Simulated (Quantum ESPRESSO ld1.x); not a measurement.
Results of a calculation; reference values are marked as such.
Am18+, 77 electrons, occupied as [Xe] 4f14 5d9. Level of theory: scalar-relativistic Kohn-Sham, LDA (Slater exchange, VWN5 correlation), spin-polarised, spherical densities, point nucleus; open shells are filled with parallel spins first (ld1.x of Quantum ESPRESSO 7.5).

Unscreened Slater integrals over Kohn-Sham orbitals (hartree). They are taken over the spin-up orbitals. Empty in this configuration: 6p, 6s.

integral      value
F0(6p,6p)   0.71467
F2(6p,6p)   0.38989
F0(6p,6s)   0.74873
G1(6p,6s)   0.48084
F0(6p,5d)   0.83854
F2(6p,5d)   0.33271
G1(6p,5d)  0.096912
G3(6p,5d)  0.099112
F0(6p,5p)   0.85816
F2(6p,5p)   0.30840
G0(6p,5p)  0.058637
G2(6p,5p)  0.082457
F0(6s,6s)   0.79199
F0(6s,5d)   0.90660
G2(6s,5d)   0.15963
F0(6s,5p)   0.93010
G1(6s,5p)  0.098643
F0(5d,5d)    1.1713
F2(5d,5d)   0.62493
F4(5d,5d)   0.43032
F0(5d,5p)    1.2333
F2(5d,5p)   0.65229
G1(5d,5p)   0.81834
G3(5d,5p)   0.52012
F0(5p,5p)    1.3104
F2(5p,5p)   0.70790

Derived for the open shells (J is the average intra-shell exchange parameter used in DFT+U). 5d: Racah B = F2/49 - 5 F4/441 = 0.007875 hartree, C = 35 F4/441 = 0.03415 hartree, C/B = 4.34, F4/F2 = 0.689, J = (F2 + F4)/14 = 0.07537 hartree.

The run behind this took 1 s of wall time on one thread (processor not recorded).
